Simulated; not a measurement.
```yaml
crystal:
  periodic: [false, false, false]
  atoms:
    - {symbol: Si, position_ang: [0.511779, 1.188790, -1.471930]}
    - {symbol: Si, position_ang: [-1.812573, -0.721767, -0.060551]}
    - {symbol: Si, position_ang: [1.982114, 1.014978, 0.389696]}
    - {symbol: Si, position_ang: [0.910647, 0.673623, 2.411358]}
    - {symbol: Si, position_ang: [-0.555919, -1.058482, 1.933268]}
    - {symbol: Si, position_ang: [1.528208, -1.351687, 0.739537]}
    - {symbol: Si, position_ang: [-1.714704, 1.558973, -0.724189]}
    - {symbol: Si, position_ang: [0.190215, -1.170604, -1.282526]}
    - {symbol: H, position_ang: [3.385137, 1.541657, 0.463559]}
    - {symbol: H, position_ang: [-2.581237, 1.718976, -1.943579]}
    - {symbol: H, position_ang: [2.611947, -2.275617, 1.215371]}
    - {symbol: H, position_ang: [-3.080052, -1.528579, -0.103678]}
    - {symbol: H, position_ang: [-0.934826, -1.920646, 3.101287]}
    - {symbol: H, position_ang: [1.111855, 1.925860, -2.635970]}
    - {symbol: H, position_ang: [0.415554, -2.220364, -2.332157]}
    - {symbol: H, position_ang: [-1.968144, 2.624901, 0.300523]}
basis:
  gaussian: {orbitals: cc-pVDZ}
total_charge: 1
magnetization: {spin_polarized: true, initial_magnetization: 1}
hamiltonian: {xc: {name: HF}}
correlation: {active_space: {window: {electrons: 2, orbitals: 1}}}
```

```sh
$ dft run in.yaml --threads 4 --pin off --events-out ev --progress --plain --max-ram 6963MiB
```

(1) Predict how the program answers.

Answers

(1) The program refused the input.
```
Error: invalid value for `correlation.active_space`: it starts from restricted Hartree–Fock orbitals; set hamiltonian.xc: hf without magnetization.spin_polarized
```

Cost: the run behind this (16 atoms in its input) lasted 0.05 s of wall time on 4 threads of Arm Neoverse V1. The host was shared, and the program was a development build.
